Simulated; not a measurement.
Gas-phase electronic energies from the program, PBE0-D4/def2-TZVP geometries. CBS: MP2 limit from def2 TZ/QZ plus the TZ coupled-cluster correction, frozen cores. Functionals use def2-TZVPP. B3LYP here is the variant with VWN-RPA as its local correlation; programs differ in this. Each species was taken in one conformer, which may not be the lowest.

`C[SiH2][SiH]([AlH2])Cl` + `CCCCCC(C)C` → `CCCCCC(C)(C)C` + `[AlH2][SiH]([SiH3])Cl`  (formal exchange of groups at a C–Si bond)

| level | ΔE (kJ/mol) | difference from CCSD(T)/CBS |
| --- | --- | --- |
| PBE-D4 | 40.1 | 6.1 |
| r2SCAN-D4 | 39.7 | 5.7 |
| PBE0-D4 | 39.6 | 5.6 |
| B3LYP-D4 | 39.1 | 5.1 |
| ωB97X-V | 34.9 | 0.9 |
| ωB97M-V | 36.0 | 2.0 |
| B2PLYP | 41.2 | 7.2 |
| PBE | 45.7 | 11.7 |
| r2SCAN | 41.6 | 7.6 |
| PBE0 | 44.4 | 10.4 |
| B3LYP | 47.6 | 13.6 |
| HF/def2-TZVPP | 45.9 | 11.9 |
| MP2/def2-TZVPP | 30.8 | -3.2 |
| SCS-MP2/def2-TZVPP | 32.2 | -1.8 |
| CCSD/def2-TZVPP | 33.5 | -0.5 |
| CCSD(T)/def2-TZVPP | 31.4 | -2.6 |
| HF/def2-QZVPP | 46.1 | 12.1 |
| MP2/def2-QZVPP | 32.3 | -1.7 |
| SCS-MP2/def2-QZVPP | 33.9 | -0.1 |
| HF/CBS(def2) | 46.1 | 12.1 |
| MP2/CBS(def2) | 33.4 | -0.6 |
| CCSD/CBS(def2) | 36.1 | 2.1 |
| CCSD(T)/CBS | 34.0 | 0 |

Largest T1 diagnostic among the species: 0.012.

The D4 term adds −8.5 kJ/mol with B3LYP and −4.8 kJ/mol with PBE0; it sums over pairs of atoms, weighted by their polarisabilities, and B3LYP, whose exchange is more repulsive, gets the larger term. In def2-TZVPP, CCSD(T) changes the Hartree–Fock value by −14.5 kJ/mol (the triples alone add −2.1 kJ/mol) and MP2 changes it by −15.2 kJ/mol.

CCSD(T)/CBS has its own doubt, a few kJ/mol and more with outer-core shells, so smaller differences from it don't rank the levels.

Wall times of runs on species here (10 to 29 atoms): PBE-D4/def2-TZVPP single point (4 runs), 4.7 to 15 s each on 2 to 6 threads, plus one NVIDIA H100 GPU for 2 of the runs; CCSD(T)/def2-TZVPP single point (4 runs), 47 s to 22 min each on 2 to 6 threads, plus one NVIDIA H100 GPU for 2 of the runs. They ran on various AMD EPYC and Arm Neoverse processors (where recorded). Some hosts and some GPUs were shared, and the program was a development build.
